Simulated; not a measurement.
Values are calculated unless marked as measured or tabulated.
Sg3.5+, 102.5 electrons, occupied as [Rn] 5f14 6d1 7p1.5 (fractional occupations, a model configuration). Level of theory: Dirac Kohn-Sham, PBE, spin-unpolarised, spherical densities, finite nucleus; open shells are shared between the two j in proportion to 2j + 1; Fermi nuclear charge, rms radius 5.97 fm (estimated from 0.836 A^(1/3) + 0.57 fm) (a radial shooting solver on a logarithmic mesh with Libxc functionals).

Normalised radial functions P(r) = r R(r) (large component), r in bohr:

| r | 6d5/2 | 7p3/2 |
|---|---|---|
| 0.001048 | 0.0000 | 0.0011 |
| 0.00168 | 0.0000 | 0.0025 |
| 0.002693 | 0.0002 | 0.0056 |
| 0.004317 | 0.0006 | 0.0123 |
| 0.006921 | 0.0023 | 0.0254 |
| 0.01118 | 0.0079 | 0.0480 |
| 0.01793 | 0.0246 | 0.0758 |
| 0.02875 | 0.0665 | 0.0850 |
| 0.04609 | 0.1413 | 0.0285 |
| 0.07388 | 0.1926 | -0.0888 |
| 0.1194 | 0.0535 | -0.0802 |
| 0.1914 | -0.2328 | 0.1312 |
| 0.3069 | -0.0949 | 0.0394 |
| 0.492 | 0.3759 | -0.2301 |
| 0.7888 | 0.0499 | 0.1523 |
| 1.275 | -0.7019 | 0.3163 |
| 2.044 | -0.7437 | -0.3503 |
| 3.276 | -0.2847 | -0.6620 |
| 5.253 | -0.0296 | -0.2218 |
| 8.421 | -0.0004 | -0.0113 |

6d5/2: eigenvalue -37.758 eV, 3 radial nodes at r = 0.130, 0.335, 0.813 bohr, <r> = 1.91 bohr, 90 % of the charge inside 2.80 bohr. 7p3/2: eigenvalue -25.464 eV, 5 radial nodes at r = 0.0521, 0.145, 0.323, 0.691, 1.65 bohr, <r> = 3.19 bohr, 90 % of the charge inside 4.48 bohr.

Timing: the calculation behind this took 0.31 s (wall time) on one thread (processor not recorded).
